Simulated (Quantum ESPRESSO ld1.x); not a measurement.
Values are calculated unless marked as measured or tabulated.
ld1.x (Quantum ESPRESSO 7.5) input

```
 &input
    atom='Md',
    iswitch=1,
    rel=0,
    dft='PZ',
    config='[Rn] 5f13 7s2',
    prefix='ld1',
    max_out_wfc=37,
    file_charge='ld1.rho',
 /
```

Output (excerpt):

```
     Program LD1 v.7.5 starts

     --------------------------- All-electron run ----------------------------

     atomic number is101.00
     dft =PZ   lsd =0 sic =0 latt =0  beta=0.20 tr2=1.0E-14
     Exchange-correlation= PZ
                           (   1   1   0   0   0   0   0)
     mesh =2029 r(mesh) = 100.37162 a.u. xmin = -7.00 dx = 0.00800
     1 Ry =  13.60569312 eV

     n l     nl                  e(Ry)          e(Ha)          e(eV)
     1 0     1S 1( 2.00)     -8957.6772     -4478.8386   -121875.4070
     2 0     2S 1( 2.00)     -1582.9700      -791.4850    -21537.4039
     2 1     2P 1( 6.00)     -1536.7661      -768.3831    -20908.7680
     3 0     3S 1( 2.00)      -410.6714      -205.3357     -5587.4696
     3 1     3P 1( 6.00)      -387.5090      -193.7545     -5272.3286
     4 0     4S 1( 2.00)      -108.0533       -54.0267     -1470.1407
     4 1     4P 1( 6.00)       -96.9928       -48.4964     -1319.6545
     3 2     3D 1(10.00)      -344.0843      -172.0421     -4681.5053
     5 0     5S 1( 2.00)       -23.3312       -11.6656      -317.4371
     5 1     5P 1( 6.00)       -18.7881        -9.3940      -255.6250
     4 2     4D 1(10.00)       -76.2288       -38.1144     -1037.1450
     6 0     6S 1( 2.00)        -2.9415        -1.4707       -40.0206
     5 2     5D 1(10.00)       -10.6936        -5.3468      -145.4941
     4 3     4F 1(14.00)       -47.1400       -23.5700      -641.3717
     6 1     6P 1( 6.00)        -1.7268        -0.8634       -23.4943
     5 3     5F 1(13.00)        -1.1037        -0.5518       -15.0162
     7 0     7S 1( 2.00)        -0.2562        -0.1281        -3.4856

     final scf error:  4.0E-15 reached in  31 iterations

     Etot =  -64049.501197 Ry,  -32024.750599 Ha, -871437.857969 eV

     Ekin =   64033.435476 Ry,   32016.717738 Ha,  871219.272698 eV
     Encl = -152057.456045 Ry,  -76028.728022 Ha,-2068847.084005 eV
     Eh   =   24968.651558 Ry,   12484.325779 Ha,  339715.810799 eV
     Exc  =    -994.132187 Ry,    -497.066094 Ha,  -13525.857461 eV

     normalization and overlap integrals

     s(1S/1S) =  1.000000  <r> =   0.0150  <r2> =    0.0003  r(max) =   0.0100
     s(2S/2S) =  1.000000  <r> =   0.0624  <r2> =    0.0046  r(max) =   0.0536
     s(2P/2P) =  1.000000  <r> =   0.0526  <r2> =    0.0033  r(max) =   0.0415
     s(3S/3S) =  1.000000  <r> =   0.1543  <r2> =    0.0271  r(max) =   0.1444
     s(3P/3P) =  1.000000  <r> =   0.1459  <r2> =    0.0246  r(max) =   0.1344
     s(4S/4S) =  1.000000  <r> =   0.3240  <r2> =    0.1179  r(max) =   0.3113
     s(4P/4P) =  1.000000  <r> =   0.3218  <r2> =    0.1171  r(max) =   0.3063
     s(3D/3D) =  1.000000  <r> =   0.1259  <r2> =    0.0184  r(max) =   0.1049
     s(5S/5S) =  1.000000  <r> =   0.6521  <r2> =    0.4749  r(max) =   0.6243
     s(5P/5P) =  1.000000  <r> =   0.6744  <r2> =    0.5102  r(max) =   0.6344
     s(4D/4D) =  1.000000  <r> =   0.3147  <r2> =    0.1135  r(max) =   0.2920
     s(6S/6S) =  1.000000  <r> =   1.5035  <r2> =    2.5314  r(max) =   1.3457
     s(5D/5D) =  1.000000  <r> =   0.7340  <r2> =    0.6115  r(max) =   0.6709
     s(4F/4F) =  1.000000  <r> =   0.2954  <r2> =    0.1009  r(max) =   0.2429
     s(6P/6P) =  1.000000  <r> =   1.7113  <r2> =    3.3135  r(max) =   1.4812
     s(5F/5F) =  1.000000  <r> =   0.9977  <r2> =    1.2088  r(max) =   0.7748
     s(7S/7S) =  1.000000  <r> =   4.5192  <r2> =   23.1287  r(max) =   3.8377

     ------------------------ End of All-electron run ------------------------
```

Run on one thread of a shared host, so times are rough (Intel(R) Xeon(R) Processor @ 2.60GHz): 0.41 s of CPU time, 1 s wall, 31 iterations on 2029 mesh points.
